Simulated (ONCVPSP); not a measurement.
**Cutoff test, Th, ONCV**

```
Element                 : Th
Generator               : ONCVPSP 4.0.1
Type                    : optimised norm-conserving Vanderbilt (ONCV)
Functional              : revPBE
Relativity              : scalar-relativistic
Frozen core             : [Xe] 4f14 5d10
Valence charge          : 12
Reference configuration : 6s2 6p6 6d2 7s1.5 (charge +0.5)
Partial waves           : 6s+7s: rc 2.80 bohr, ncon 5, nbas 8, qcut 4.2 1/bohr, 2 projectors; 6p: rc 1.90 bohr, ncon 4, nbas 7, qcut 3.8 1/bohr, 2 projectors, debl 0.7 Ha; 6d: rc 2.65 bohr, ncon 4, nbas 9, qcut 4.1 1/bohr, 2 projectors, debl 0.3 Ha; f scattering state at 0.43 Ha: rc 1.90 bohr, ncon 4, nbas 7, qcut 6.7 1/bohr, local
Local potential         : the f channel
Core correction         : Teter function, fcfact 4.75, rcfact 1.65
```

In the p channel the program set the typed energies aside and used -0.962, 0.250 Ha. In the f channel the program set the typed energies aside and used -0.244 Ha.

Question: For each optimised wave give the share of its norm inside rc, the residual kinetic energy above qcut (Ha) and the cutoffs (Ha) for errors of 10, 1, 0.1 and 0.01 mHa per electron.

Answer:

```csv
wave,norm inside rc,residual KE,10 mHa,1 mHa,0.1 mHa,0.01 mHa
6s,0.985,1.1e-04,5.0,7.1,9.8,21.0
7s,0.170,1.5e-04,4.2,7.1,9.8,23.4
6p,0.560,1.5e-02,8.2,33.1,40.7,53.0
p projector 2,0.129,9.1e-03,6.8,17.7,47.0,58.5
6d,0.435,1.9e-05,3.2,4.3,5.6,13.6
d projector 2,0.121,8.6e-06,2.8,4.0,5.2,8.3
f projector 1,0.736,4.4e-03,20.7,45.4,57.1,77.6
```

The occupied waves need 33 Ha and 41 Ha for 1 and 0.1 mHa. Note: ghosts flagged at negative energy: s at -19.8 eV, p at -279.0 eV; GHOST(+) flagged for d at 74.6 eV. A true bound ghost makes a file unfit for plane-wave use.

The ONCVPSP run behind this took 6 s on one thread (processor not recorded).
